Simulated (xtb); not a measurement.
xtb input (GFN2-xTB):

```bash
xtb mol.xyz --gfn 2 --sp --chrg -1 --uhf 0
```
mol.xyz:
```
3

B     -0.00000000    -0.00000000    -0.61304571
N      0.00000000     0.00000000     0.69245456
H     -0.00000000    -0.00000000    -1.78195339
```

End of the output:

```
         :::::::::::::::::::::::::::::::::::::::::::::::::::::
         ::                     SUMMARY                     ::
         :::::::::::::::::::::::::::::::::::::::::::::::::::::
         :: total energy              -4.770111783838 Eh    ::
         :: gradient norm              0.114171111954 Eh/a0 ::
         :: HOMO-LUMO gap              5.597753955176 eV    ::
         ::.................................................::
         :: SCC energy                -4.824075548264 Eh    ::
         :: -> isotropic ES            0.233453941054 Eh    ::
         :: -> anisotropic ES          0.012827477424 Eh    ::
         :: -> anisotropic XC          0.006551448513 Eh    ::
         :: -> dispersion             -0.001332068413 Eh    ::
         :: repulsion energy           0.053963764426 Eh    ::
         :: add. restraining           0.000000000000 Eh    ::
         :: total charge              -1.000000000000 e     ::
         :::::::::::::::::::::::::::::::::::::::::::::::::::::

           -------------------------------------------------
          |                Property Printout                |
           -------------------------------------------------

    * Orbital Energies and Occupations

         #    Occupation            Energy/Eh            Energy/eV
      -------------------------------------------------------------
         1        2.0000           -0.2124288              -5.7805
         2        2.0000           -0.1869581              -5.0874
         3        2.0000           -0.0400382              -1.0895
         4        2.0000           -0.0400382              -1.0895
         5        2.0000           -0.0268044              -0.7294 (HOMO)
         6                          0.1789093               4.8684 (LUMO)
         7                          0.1789093               4.8684
         8                          0.4507734              12.2662
         9                          1.1608379              31.5880
      -------------------------------------------------------------
                  HL-Gap            0.2057137 Eh            5.5978 eV
             Fermi-level            0.0760524 Eh            2.0695 eV

     #   Z          covCN         q      C6AA      α(0)
     1   5 B        1.780     0.156    39.437    13.231
     2   7 N        0.841    -0.818    45.734     9.832
     3   1 H        0.939    -0.338    30.429     8.624

 Mol. C6AA /au·bohr⁶  :        338.738635
 Mol. C8AA /au·bohr⁸  :       8054.563394
 Mol. α(0) /au        :         31.687440

Wiberg/Mayer (AO) data.
Note: The following floating-point exceptions are signalling: IEEE_DENORMAL
normal termination of xtb
largest (>0.10) Wiberg bond orders for each atom

 ---------------------------------------------------------------------------
     #   Z sym  total        # sym  WBO       # sym  WBO       # sym  WBO
 ---------------------------------------------------------------------------
     1   5 B    3.572 --     2 N    2.710     3 H    0.863
     2   7 N    2.733 --     1 B    2.710
     3   1 H    0.886 --     1 B    0.863
 ---------------------------------------------------------------------------

Topologies differ in total number of bonds
Writing topology from bond orders to xtbtopo.mol

molecular dipole:
                 x           y           z       tot (Debye)
 q only:        0.000       0.000      -0.112
   full:        0.000      -0.000      -0.909       2.310
molecular quadrupole (traceless):
                xx          xy          yy          xz          yz          zz
 q only:        2.513       0.000       2.513       0.000       0.000      -5.026
  q+dip:        1.272       0.000       1.272       0.000       0.000      -2.545
   full:        2.319      -0.000       2.319       0.000       0.000      -4.638

           -------------------------------------------------
          | TOTAL ENERGY               -4.770111783838 Eh   |
          | GRADIENT NORM               0.114171111954 Eh/α |
          | HOMO-LUMO GAP               5.597753955176 eV   |
           -------------------------------------------------

------------------------------------------------------------------------
------------------------------------------------------------------------
 total:
 SCF:
```

This state (charge -1, singlet) is run at the relaxed geometry of the species with charge 0 and multiplicity 2.
